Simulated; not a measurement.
Species: the uranium ion U3+. Configuration: [Rn] 5f3.

Method: scalar-relativistic Kohn-Sham, AM05, spin-unpolarised, spherical densities, point nucleus; computed with a radial shooting solver on a logarithmic mesh with Libxc functionals.

Energy parts (hartree):
total: -27964.4355
kinetic: 32925.8536
electron-nucleus: -70767.6953
Hartree: 10335.5278
exchange-correlation: -458.1216

Orbitals (lengths in bohr, moments of r in powers of bohr; <r^-3> diverges for s and p1/2):
orbital,occ.,eigenvalue (hartree),<r^-3>
1s,2,-4264.867,-
2s,2,-798.1576,-
2p,6,-662.9580,47490
3s,2,-202.1301,-
3p,6,-164.6253,11520
3d,10,-132.1823,1280
4s,2,-52.10026,-
4p,6,-39.85454,3029
4d,10,-27.56898,306.7
4f,14,-14.53700,68.47
5s,2,-12.23278,-
5p,6,-8.44126,718.8
5d,10,-4.46726,59.04
5f,3,-0.94647,5.723
6s,2,-2.59384,-
6p,6,-1.67372,120.0
6d,0,-0.81416,6.190
7s,0,-0.79365,-
7p,0,-0.57673,23.27

The highest occupied level is 5f at -25.755 eV. The density falls to 0.001 e/bohr^3 at r = 3.59 bohr. For comparison, the ionisation energy in NIST's Atomic Spectra Database is 37 eV (measured). In exact Kohn-Sham theory the highest level is minus the ionisation energy, but local and semilocal functionals leave it too shallow, through self-interaction and a potential that decays too fast; potentials with the right tail come closer.

Beside tabulated values, note that spin-unpolarised runs miss the spin-polarisation part of the exchange energy of open shells, and scalar-relativistic runs lack spin-orbit coupling.

Timing: the run behind this needed 0.28 s (wall time) on one thread (processor not recorded).
